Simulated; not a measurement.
Computed with an electronic-structure code on PBE0-D4/def2-TZVP structures; ΔE is electronic, products minus reactants. CCSD(T)/CBS is the MP2 limit (def2-TZVPP, def2-QZVPP) plus CCSD(T) − MP2 in def2-TZVPP, frozen cores. This one scheme is used for every species. Functionals use def2-TZVPP. B3LYP here is the variant with VWN-RPA as its local correlation; programs differ in this. Each species was taken in one conformer, which may not be the lowest.

Consider the ligand exchange at the Si–O bond: `C[SiH2]OB[SiH3]` + `OCO` → `C[SiH2]OCO` + `OB[SiH3]`.

`C[SiH2]OB[SiH3]`:

Z-matrix (Å, degrees):
```
C
Si 1 1.857
H 1 1.094 2 109.3
H 1 1.092 2 111.6 3 -119.4
H 1 1.092 2 111.6 3 119.4
O 2 1.667 1 112.4 3 -180.0
H 2 1.484 1 111.1 3 61.1
H 2 1.484 1 111.2 3 -61.0
B 6 1.344 2 134.3 1 -0.4
Si 9 2.032 6 120.6 2 -180.0
H 9 1.210 6 119.2 2 0.1
H 10 1.492 9 109.7 6 121.6
H 10 1.492 9 109.7 6 -121.4
H 10 1.489 9 113.8 6 0.1
```

`OCO`:

Z-matrix (Å, degrees):
```
C
O 1 1.397
O 1 1.396 2 112.9
H 1 1.095 2 105.2 3 -122.5
H 1 1.095 2 112.0 3 118.6
H 2 0.962 1 107.9 3 -61.7
H 3 0.962 1 107.9 2 -61.7
```

`C[SiH2]OCO`:

Cartesian coordinates in Å:
```
C 0.981 -1.265 -1.641
Si 0.260 0.204 -0.763
O -0.289 -0.337 0.706
C -0.527 0.519 1.783
O -1.467 1.507 1.490
H 1.338 -0.977 -2.634
H 0.229 -2.047 -1.765
H 1.821 -1.682 -1.081
H -0.849 0.786 -1.567
H 1.282 1.264 -0.533
H -0.851 -0.113 2.618
H 0.385 1.058 2.061
H -2.313 1.081 1.327
```

`OB[SiH3]`:

Z-matrix (Å, degrees):
```
Si
B 1 2.027
H 1 1.492 2 109.6
H 1 1.488 2 113.7 3 -121.5
H 1 1.492 2 109.6 3 117.0
O 2 1.350 1 119.4 3 121.3
H 2 1.206 1 121.4 3 -58.6
H 6 0.962 2 113.7 1 -180.0
```

```csv
level,ΔE (kJ/mol),difference from CCSD(T)/CBS
PBE-D4,-2.4,-1.9
r2SCAN-D4,-2.5,-2.0
PBE0-D4,-1.2,-0.7
ωB97M-V,-2.9,-2.4
B2PLYP,-1.8,-1.3
PBE,-2.9,-2.4
r2SCAN,-2.8,-2.3
PBE0,-1.9,-1.4
B3LYP,-1.3,-0.8
HF/def2-TZVPP,1.6,2.1
MP2/def2-TZVPP,-2.4,-1.9
SCS-MP2/def2-TZVPP,-1.8,-1.3
CCSD(T)/def2-TZVPP,-1.8,-1.3
MP2/def2-QZVPP,-1.5,-1.0
SCS-MP2/def2-QZVPP,-0.9,-0.4
MP2/CBS(def2),-1.1,-0.6
CCSD(T)/CBS,-0.5,0
```

Largest T1 diagnostic among the species: 0.014.

In def2-TZVPP, CCSD(T) changes the Hartree–Fock value by −3.4 kJ/mol (the triples alone add −0.5 kJ/mol) and MP2 changes it by −4.0 kJ/mol.

CCSD(T)/CBS has its own doubt, a few kJ/mol and more with outer-core shells, so smaller differences from it don't rank the levels.

Wall-clock times of runs on species here (7 to 14 atoms): PBE-D4/def2-TZVPP single point (4 runs), 1.1 to 2.6 s each on 2 to 4 threads; CCSD(T)/def2-QZVPP single point, 3.1 s on one NVIDIA H100 GPU, with 2 threads; B97M-V/def2-TZVPP single point (2 runs), 7 to 9.5 s each on 2 to 4 threads; wB97M-V/def2-TZVPP single point (4 runs), 3.4 to 12 s each on 2 to 4 threads; MP2/def2-QZVPP single point (3 runs), 11 to 26 s each on 2 to 4 threads; CCSD(T)/def2-TZVPP single point (4 runs), 12 s to 10 min each on 2 to 4 threads. They ran on various AMD EPYC and Arm Neoverse processors. The hosts and some GPUs were shared, so the times are rough. The program was a development build.
